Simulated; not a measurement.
Two structures, one formula

The two ends of one reaction step of C₂H₉BO₂S, closed shell (PBE0-D4/def2-TZVP).

A:

| atom | x (Å) | y (Å) | z (Å) |
| --- | --- | --- | --- |
| B1 | -0.5836 | 0.4918 | -0.1158 |
| S2 | 2.3874 | -2.1469 | -0.1137 |
| O3 | -0.4831 | -0.3612 | -1.1553 |
| C4 | -0.8056 | 0.0263 | -2.4707 |
| O5 | -0.2140 | 0.0154 | 1.0974 |
| C6 | -0.2548 | 0.8215 | 2.2525 |
| H7 | 3.0357 | -2.3497 | 1.0431 |
| H8 | -0.9790 | 1.6209 | -0.2529 |
| H9 | 1.3451 | -1.5523 | 0.4907 |
| H10 | 0.0824 | -0.0676 | -3.0994 |
| H11 | -1.1652 | 1.0589 | -2.5111 |
| H12 | -1.5810 | -0.6376 | -2.8587 |
| H13 | 0.7526 | 0.9101 | 2.6654 |
| H14 | -0.6382 | 1.8218 | 2.0316 |
| H15 | -0.8989 | 0.3486 | 2.9970 |

B:

```
atom    x (Å)    y (Å)    z (Å)
  B1   0.1368  -0.7828  -0.2048
  S2   1.5259  -1.7862   0.4378
  O3  -0.1432  -0.9894  -1.5131
  C4  -1.1856  -0.2727  -2.1455
  O5  -0.5985   0.1130   0.5030
  C6  -0.3909   0.4230   1.8588
  H7   2.3801   1.3079  -0.1602
  H8   2.1927   2.0314  -0.1666
  H9   1.4989  -1.3247   1.6960
 H10  -1.2207  -0.5993  -3.1844
 H11  -1.0006   0.8039  -2.1110
 H12  -2.1486  -0.4754  -1.6701
 H13  -0.5171  -0.4599   2.4931
 H14   0.6056   0.8447   2.0216
 H15  -1.1349   1.1664   2.1455
```

Computed with an electronic-structure code (basis: def2-TZVPP); correlated methods freeze the cores. B3LYP uses VWN-RPA correlation.

Question: Which structure is lower at CCSD(T), and by how much? (An estimate is asked for; the value comes from the calculation.)

Answer: By the calculation: B, by 26.7 kJ/mol (electronic energy, against the other). By their contacts, A is a complex of C₂H₇BO₂ ([CH3][O][BH][O][CH3]) + H₂S and B is a complex of C₂H₇BO₂S ([CH3][O][B]([SH])[O][CH3]) + H₂.

All methods give the same order:

```tsv
method	E(B) − E(A) (kJ/mol)
SPW92	-32.3
PBE-D4	-33.0
BLYP-D4	-28.9
r2SCAN-D4	-34.6
B97M-V	-31.2
PBE0-D4	-30.1
B3LYP-D4	-25.7
r2SCAN0-D4	-31.5
BHLYP-D4	-21.7
CAM-B3LYP-D4	-20.8
wB97X-V	-26.6
wB97M-V	-27.5
B2PLYP	-22.4
PBE-QIDH	-29.3
RPA on PBE	-23.1
HF	-7.1
MP2	-34.0
CCSD	-21.5
CCSD(T)	-26.7
```

T1 diagnostic: at most 0.013.

Labels in which every atom is bracketed show which atoms are joined, not bond orders.

For scale, one of the runs: CCSD(T)/def2-TZVPP, 323 basis functions, launched by `dft run in.yaml --threads 2 --pin off --events-out ev --progress --plain --max-ram 20480MiB --backend cuda --devices 0, --max-vram 18GiB`. Hardware: 2 CPU threads of an AMD EPYC 7R13 and a share of one NVIDIA H100, shared host. Wall time 9 s; peak host memory 0.85 GiB.
